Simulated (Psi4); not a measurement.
The aim was a calculation of C2H8Si, charge -1, doublet, geometry from GFN2-xTB (a state made from the parent by changing its charge; the spin is typed, not shown lowest) (a gas-phase anion, which may not be bound at this level) with M06-2X/cc-pVDZ (Psi4).

Input for Psi4:
```
memory 2 GB

molecule mol {
-1 4
Si
C  1 1.919968
C  1 1.919968 2 115.421124
H  1 1.588988 3 93.376917 2 95.357937
H  1 1.588280 4 167.469061 2 122.131382
H  2 1.090694 1 113.027445 5 35.558883
H  2 1.090603 6 106.856794 1 120.292972
H  2 1.090608 7 106.860360 6 -114.701392
H  3 1.090603 1 109.320324 5 83.316574
H  3 1.090694 9 106.856795 1 122.639815
H  3 1.090608 9 106.860360 10 114.701392
}

set basis cc-pvdz
set reference uks

energy('m06-2x')
print_variables()
```

It wrote (shortened):

```
   => Loading Basis Set <=

    Name: CC-PVDZ
    Role: ORBITAL
    Keyword: BASIS

         ---------------------------------------------------------
                                   SCF
               by Justin Turney, Rob Parrish, Andy Simmonett
                          and Daniel G. A. Smith
                              UKS Reference
         ---------------------------------------------------------

  ==> Geometry <==

    Molecular point group: c1
    Full point group: C1

    Geometry (in Angstrom), charge = -1, multiplicity = 4:

       Center              X                  Y                   Z               Mass
    ------------   -----------------  -----------------  -----------------  -----------------
         SI          -0.000054102485    -0.445970828452    -0.281816002045    27.976926534650
         C           -0.000054102485    -0.445970828452     1.638151997955    12.000000000000
         C           -0.000054102485     1.288100283124    -1.105997111403    12.000000000000
         H           -1.579352471533    -0.594088780599    -0.375414067822     1.007825032230
         H            1.578935281445    -0.590983723882    -0.373451933837     1.007825032230
         H            0.866506629016     0.060642002954     2.064800962926     1.007825032230
         H            0.025740367120    -1.474831750290     1.998977097499     1.007825032230
         H           -0.890643266161     0.016704592770     2.065010529326     1.007825032230
         H            0.025740356311     1.172332006585    -2.190131446092     1.007825032230
         H            0.866506620649     1.890912618553    -0.831582820574     1.007825032230
         H           -0.890643269720     1.872240945307    -0.871356041569     1.007825032230

  Running in c1 symmetry.

  Rotational constants: A =      0.59913  B =      0.17609  C =      0.15668 [cm^-1]
  Rotational constants: A =  17961.41243  B =   5279.01539  C =   4697.25174 [MHz]
  Nuclear repulsion =  111.847392313095312

  Charge       = -1
  Multiplicity = 4
  Electrons    = 35
  Nalpha       = 19
  Nbeta        = 16

  ==> Algorithm <==

  SCF Algorithm Type is DF.
  DIIS enabled.
  MOM disabled.
  Fractional occupation disabled.
  Guess Type is SAD.
  Energy threshold   = 1.00e-06
  Density threshold  = 1.00e-06
  Integral threshold = 1.00e-12

  ==> Primary Basis <==

  Basis Set: CC-PVDZ
    Blend: CC-PVDZ
    Number of shells: 44
    Number of basis functions: 86
    Number of Cartesian functions: 89
[...]

   @Spin Contamination Metric:   7.735164788E-03
   @S^2 Expected:                3.750000000E+00
   @S^2 Observed:                3.757735165E+00
   @S   Expected:                1.500000000E+00
   @S   Observed:                1.500000000E+00

    Orbital Energies [Eh]
    ---------------------

    Alpha Occupied:

[...]
      19A      0.155073

    Alpha Virtual:

[...]
      86A      2.678007

    Beta Occupied:

[...]
      16A     -0.146848

    Beta Virtual:

[...]
      86A      2.688291

    Final Occupation by Irrep:
              A
    DOCC [    16 ]
    SOCC [     3 ]
    NA   [    19 ]
    NB   [    16 ]

  @DF-UKS Final Energy:  -370.12263941350244

   => Energetics <=

    Nuclear Repulsion Energy =            111.8473923130953125
    One-Electron Energy =                -736.5015243673182113
    Two-Electron Energy =                 271.1667485924041898
    DFT Exchange-Correlation Energy =     -16.6352559516836784
    Empirical Dispersion Energy =           0.0000000000000000
    VV10 Nonlocal Energy =                  0.0000000000000000
    Total Energy =                       -370.1226394135024407

  UHF NO Occupations:
  HONO-2 :   17  A 1.0000000
  HONO-1 :   18  A 1.0000000
  HONO-0 :   19  A 1.0000000
  LUNO+0 :   20  A 0.0024668
  LUNO+1 :   21  A 0.0006192
  LUNO+2 :   22  A 0.0002648
  LUNO+3 :   23  A 0.0002207

Computation Completed

Properties will be evaluated at   0.000000,   0.000000,   0.000000 [a0]

Properties computed using the SCF density matrix

 Multipole Moments:

 ------------------------------------------------------------------------------------
     Multipole            Electronic (a.u.)      Nuclear  (a.u.)        Total (a.u.)
 ------------------------------------------------------------------------------------

 L = 1.  Multiply by 2.5417464519 to convert [e a0] to [Debye]
 Dipole X            :         -0.0064488            0.0026146           -0.0038342
 Dipole Y            :         -1.3844948            2.1960754            0.8115806
 Dipole Z            :         -0.8748838            1.3877347            0.5128509
 Magnitude           :                                                    0.9600488

 ------------------------------------------------------------------------------------

  Variable Map:
  ----------------------------------------------------------------------------
[...]
  Array Variable Map:
  ----------------------------------------------------------------------------
[...]
[...]
```

### Question
Diagnose this run.

### Answer
The multiplicity was typed as 4. The run ends without an error, but with the wrong result: -370.12264 Eh against -370.36637 Eh for the correct input (152.9 kcal/mol). Signs: <S^2> 3.76 in place of 0.75. Mend: -1 2.
```diff
 molecule mol {
--1 4
+-1 2
 Si
```
